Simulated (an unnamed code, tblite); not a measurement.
Cost and result up the ladder for Ga12P11H32⁻, a nanocrystal cut from zinc blende GaP (hydrogen-capped) (55 atoms). Charge -1, multiplicity 1. Geometry: PBE-D4/def2-SVP.

Cartesian coordinates in Å:
```
P 3.1936 -1.8735 -2.5307
P 3.0658 2.3444 2.1128
P -0.6702 3.7094 0.7684
P -0.0988 -0.6685 -3.9903
P -1.8962 2.0410 -2.3811
P 1.4253 1.0529 -0.9336
P 1.6677 -2.2965 0.9033
P -0.2174 0.4577 2.5738
P -1.6591 -1.3509 -0.6564
P -3.5029 1.5145 0.9576
P -2.9448 -2.1195 2.8148
Ga 3.6167 1.4188 -0.0582
Ga 1.9141 0.1337 -3.0675
Ga 3.3284 -3.2806 -0.5544
Ga 0.0900 2.9241 -1.4111
Ga 1.7175 1.1976 3.7793
Ga -1.7014 2.2438 2.3960
Ga -1.5171 1.1735 -4.6210
Ga -0.8314 -2.4992 -2.6051
Ga -3.1285 0.3922 -1.1825
Ga 0.2105 -0.4452 0.4269
Ga -1.0986 -1.1874 4.0829
Ga -2.7164 -3.0914 0.5936
H 2.9976 -2.7588 -3.6368
H 4.5513 -1.5205 -2.8207
H 4.2785 2.7367 2.7695
H 2.5561 3.6660 1.9011
H -1.5098 4.8549 0.5736
H 0.4024 4.3810 1.4369
H 0.3292 -1.2391 -5.2359
H -2.7852 3.1565 -2.5405
H 2.2939 -1.9703 2.1470
H 0.7904 -3.3275 1.3621
H -4.3643 2.6417 0.7492
H -4.4008 0.7510 1.7698
H -4.0316 -1.1868 2.8256
H -3.5669 -3.1039 3.6512
H 4.4120 2.5100 -0.8864
H 4.2325 -0.0163 0.2399
H 2.8386 1.0644 -3.9541
H 4.7440 -3.0083 0.0989
H 2.8255 -4.7210 -0.9646
H 0.7202 4.1479 -2.1863
H 1.2955 2.2735 4.8676
H 2.6036 -0.0640 4.1567
H -2.2310 3.0362 3.6548
H -0.6680 2.2397 -5.4352
H -2.9127 0.6426 -5.1581
H -1.9987 -3.3146 -3.3033
H 0.4997 -3.2433 -2.1250
H -4.5417 0.0751 -1.8122
H -0.0613 -2.3826 4.1939
H -1.6910 -0.4757 5.3721
H -1.6766 -4.2694 0.8266
H -4.1785 -3.3660 0.0452
```

The unnamed code on 11 threads of AMD EPYC 7R13 on a shared host and a whole NVIDIA H100 80GB HBM3; xTB runs through tblite on one thread. Times are rough, summed over both states, and most runs start from the orbitals of an earlier one. PBE0-D4/def2-TZVP serves as the yardstick here, not as an exact answer. The other state is a triplet.

The xTB rows come from tblite. Single mean-field runs in def2-TZVP are fitted with def2-universal-jkfit. HOMO above LUMO, or a gap near zero within one spin, warns that the state may not be the lowest or that an electron is smeared out.

xTB has no spin-polarisation term.

| level | functions | vertical triplet (eV) | difference from PBE0-D4/def2-TZVP (eV) | remarks |
| --- | --- | --- | --- | --- |
| PBE0-D4/def2-TZVP (with forces) | 1175 | 4.52 | 0.00 | HOMO above zero (triplet) |
| GFN2-xTB | 239 | 3.43 | -1.09 | – |
| PBE-D4/def2-TZVP (with forces) | 1175 | 3.79 | -0.73 | HOMO above zero (triplet), gap within one spin near zero (triplet) |
| GFN1-xTB | 271 | 4.20 | -0.32 | – |

Task: Estimate how long each takes.

Result: PBE-D4/def2-TZVP (with forces) 32 s; PBE0-D4/def2-TZVP (with forces) 65 s. On shared hardware such times vary by a factor of up to 3.

Wall times with 55 atoms in the input: PBE-D4/def2-TZVP single point in the unnamed code (2 runs), 8.5 to 23 s each on one NVIDIA H100 GPU, with 11 threads; PBE0-D4/def2-TZVP single point in the unnamed code (2 runs), 14 to 51 s each on one NVIDIA H100 GPU, with 11 threads. They ran on 11 threads of AMD EPYC 7R13, plus one NVIDIA H100 GPU. Each time covers all that its run computed. The machines were shared, so the times are rough. The unnamed code was a development build.
